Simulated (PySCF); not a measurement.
Here is a job for PySCF.
```python
from pyscf import gto, scf, dft, solvent

mol = gto.M(
    atom='''
Ge    0.98325700    0.13231244    0.14013673
C    -0.99887937   -0.00351560    0.24605176
C    -1.44955468   -1.44344727    0.03312752
C    -1.65549681    0.92812176   -0.76523307
H     1.66013749   -0.73476534    1.15624080
H     1.46236064    1.53373793    0.36120520
H     1.48762087   -0.29462535   -1.20298161
H    -1.30341638    0.30832202    1.25082812
H    -0.99448757   -2.10340314    0.77086208
H    -2.53249112   -1.52686514    0.11981202
H    -1.15998033   -1.78920007   -0.95852876
H    -1.34873236    1.95960449   -0.59552064
H    -1.37032177    0.64981332   -1.77912740
H    -2.74132804    0.87643000   -0.69084230
''',
    basis='6-31g',
    verbose=4,
)

mf = dft.RKS(mol)
mf.xc = 'pbe'
mf = mf.PCM()
mf.with_solvent.method = 'IEF-PCM'
mf.with_solvent.eps = 8.93
mf.kernel()
mf.analyze()
```

### Question
Estimate the dipole moment that PBE/6-31G, IEF-PCM(dichloromethane) (PySCF) returns for this input.

### Answer
1.14 D

### Question
Give the number of basis functions at the level PBE/6-31G, IEF-PCM(dichloromethane).

### Answer
74

### Question
What is the computed total energy (PBE/6-31G, IEF-PCM(dichloromethane))?

### Answer
-2196.4375 Eh

### Question
What HOMO energy does PBE/6-31G, IEF-PCM(dichloromethane) give?

### Answer
-6.52 eV
